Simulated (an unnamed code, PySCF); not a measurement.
Energy difference R1 + 2 R2 → P1, each structure at its B3LYP-D3(BJ)/def2-TZVP stationary point, reached from a drawn start (curvature not checked).
R1: O2Sn (SMILES [O]=[Sn]=[O]), charge 0, multiplicity 1.
P1: H4O4Sn (SMILES [OH][Sn]([OH])([OH])[OH]), charge 0, multiplicity 1.
R2: H2O (SMILES O), charge 0, multiplicity 1.

P less R. No zero-point or thermal terms; no spin–orbit coupling. One arrangement of each flexible species, with no search for the lowest.

Frozen-core correlation throughout. In cc and def2 sets filled d and f shells under p-block atoms count as core. CBS: X⁻³ extrapolation of the correlation energy, Hartree–Fock from the larger set.

Run with the unnamed code; PySCF for the D3/D4 terms. Each number belongs to the level named beside it. Elements past Kr take the def2 small-core potentials, without spin–orbit coupling.

PBE/def2-TZVPP gives -373.7 kJ/mol for the reaction energy.

Task: How do the other levels lie against it? Give each less PBE: PBE-D3(BJ)/def2-TZVPP, r2SCAN/def2-TZVPP, B3LYP/def2-TZVPP, wB97M-V/def2-TZVPP, B2PLYP/def2-TZVPP, MP2/CBS(def2-TZVPP, def2-QZVPP), MP2/CBS(def2-TZVPP, def2-QZVPP) + ΔCCSD(T)/def2-TZVPP.

Result: PBE-D3(BJ)/def2-TZVPP -8.8; r2SCAN/def2-TZVPP -54.1; B3LYP/def2-TZVPP -28.1; wB97M-V/def2-TZVPP -90.8; B2PLYP/def2-TZVPP -30.1; MP2/CBS(def2-TZVPP, def2-QZVPP) -62.3; MP2/CBS(def2-TZVPP, def2-QZVPP) + ΔCCSD(T)/def2-TZVPP -75.5 kJ/mol. 0 of 7 lie above PBE; the widest gap is to wB97M-V/def2-TZVPP.
